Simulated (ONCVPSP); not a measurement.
# Pseudopotential generation for terbium: ONCV, LDA (Perdew-Wang 92), scalar-relativistic.

The input file (ONCVPSP 4.0.1):

```
# ATOM AND REFERENCE CONFIGURATION
# atsym  z   nc   nv     iexc    psfile
  Tb 65.00    9    4  -001012      upf
#
#   n    l    f
    1    0    2.00
    2    0    2.00
    2    1    6.00
    3    0    2.00
    3    1    6.00
    3    2   10.00
    4    0    2.00
    4    1    6.00
    4    2   10.00
    4    3    9.00
    5    0    2.00
    5    1    6.00
    6    0    2.00
#
# PSEUDOPOTENTIAL AND OPTIMIZATION
# lmax
    3
#
#   l,   rc,      ep,       ncon, nbas, qcut
    0    1.85    0.00    3    8    7.60
    1    1.80    0.00    5    8    4.40
    2    2.05    0.02    5    9    4.70
    3    0.85    0.00    5   10   23.90
#
# LOCAL POTENTIAL
# lloc, lpopt,  rc(5),   dvloc0
    3    5    0.85    0.00
#
# VANDERBILT-KLEINMAN-BYLANDER PROJECTORs
# l, nproj, debl
    0    2    2.80
    1    2    2.80
    2    2    1.30
    3    0    2.10
#
# MODEL CORE CHARGE
# icmod, fcfact, rcfact
    2    0.35    0.95
#
# LOG DERIVATIVE ANALYSIS
# epsh1, epsh2, depsh
   -3.00    5.00    0.02
#
# OUTPUT GRID
# rlmax, drl
    6.00    0.01
#
# TEST CONFIGURATIONS
# ncnf
    4
# nvcnf
#   n    l    f
    4
    4    3    9.00
    5    0    2.00
    5    1    6.00
    6    0    1.00
#
    4
    4    3    9.00
    5    0    2.00
    5    1    6.00
    6    0    0.00
#
    4
    4    3    8.00
    5    0    2.00
    5    1    6.00
    6    0    0.00
#
    5
    4    3    8.00
    5    0    2.00
    5    1    6.00
    6    0    1.00
    5    2    1.00
#
```

Command:

```bash
oncvpsp.x < Tb.dat > Tb.out
```

Output (shortened: citation, most of the input echo, consistency checks and plot data are left out):

```
ONCVPSP  (Optimized Norm-Conservinng Vanderbilt PSeudopotential)
scalar-relativistic version 4.0.1

LXC   Exchange
LXC     Slater exchange (LDA)
LXC     [1] P. A. M. Dirac,  Math. Proc. Cambridge Philos. Soc. 26, 376 (1930)
LXC   Correlation
LXC     Perdew & Wang (LDA)

sratom123: lschfb convergence ERROR n,l,iter=   4   3   4
```

The run stopped because the all-electron bound-state solver failed for one shell.

The run took about 0.05 s on one core of a shared server CPU.
